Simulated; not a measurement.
Values are calculated unless marked as measured or tabulated.
Effect of the nuclear size on neutral radium, [Rn] 7s2. Level of theory: Dirac Kohn-Sham, BLYP, spin-unpolarised, spherical densities, finite nucleus; Fermi nuclear charge, rms radius 5.7211 fm (a radial shooting solver on a logarithmic mesh with Libxc functionals). The rms radius is varied about that value; shifts are against it.

rms radius (fm),total energy shift (eV),density at nucleus (e/bohr^3),1s1/2 shift (meV),2s1/2 shift (meV),5p1/2 shift (meV),6s1/2 shift (meV),6p1/2 shift (meV),7s1/2 shift (meV),7p1/2 (empty) shift (meV)
4.9888,-59.0,4.757e+06,-23100,-3730,0.564,-8.23,1.31,-0.427,0.389
5.2691,-36.9,4.626e+06,-14500,-2330,0.351,-5.15,0.821,-0.267,0.243
5.7211,0,4.436e+06,0.000,0.000,0.000,0.000,0.000,0.000,0.000
6.1273,34.4,4.283e+06,13500,2180,-0.320,4.80,-0.764,0.249,-0.227
6.7852,92.5,4.065e+06,36300,5850,-0.848,12.9,-2.05,0.669,-0.610

Slopes of the eigenvalues against <r^2> in GHz/fm^2, as finite differences over the two radii next to the reference (eigenvalue slopes, not the field-shift constants of lines): 1s1/2 691000, 2s1/2 111000, 5p1/2 -16.6, 6s1/2 246, 6p1/2 -39.2, 7s1/2 12.8, 7p1/2 (empty) -11.6.

Timing: 5 timed runs behind this took 0.2 to 0.21 s of wall time each (median 0.21 s), on one thread (processor not recorded).
